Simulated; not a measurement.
The numbers below are computed, except where a source is named.
Coulomb parameter of the 5f shell of neutral plutonium in the model configuration [Rn] 5f4 7s2 7p2, as a second difference U = [E(n + 0.5) + E(n - 0.5) - 2 E(n)] / (0.5)^2 with all orbitals relaxed. "Bare": the charge of the atom changes with n. "Screened": the 7p shell takes up the change at fixed total charge, which measures U(5f,5f) + U(7p,7p) - 2 U(5f,7p). Level of theory: scalar-relativistic Kohn-Sham, PBE, spin-unpolarised, spherical densities, point nucleus (a radial shooting solver on a logarithmic mesh with Libxc functionals).

| case | configuration | E - E(n) (eV) |
|---|---|---|
| start | [Rn] 5f4 7s2 7p2 | 0.000 |
| bare +0.5 | [Rn] 5f4.5 7s2 7p2 | -5.669 |
| bare -0.5 | [Rn] 5f3.5 7s2 7p2 | 8.511 |
| screened +0.5 | [Rn] 5f4.5 7s2 7p1.5 | -4.931 |
| screened -0.5 | [Rn] 5f3.5 7s2 7p2.5 | 6.362 |

U(bare) = 11.368 eV, U(screened by 7p) = 5.726 eV, against the Slater integral F0(5f,5f) = 19.813 eV with frozen orbitals. The step up makes a negative ion, whose loosely bound charge lowers the bare value.

Cost: 5 timed runs behind this took 0.25 to 0.27 s of wall time each (median 0.26 s), on one thread (processor not recorded).
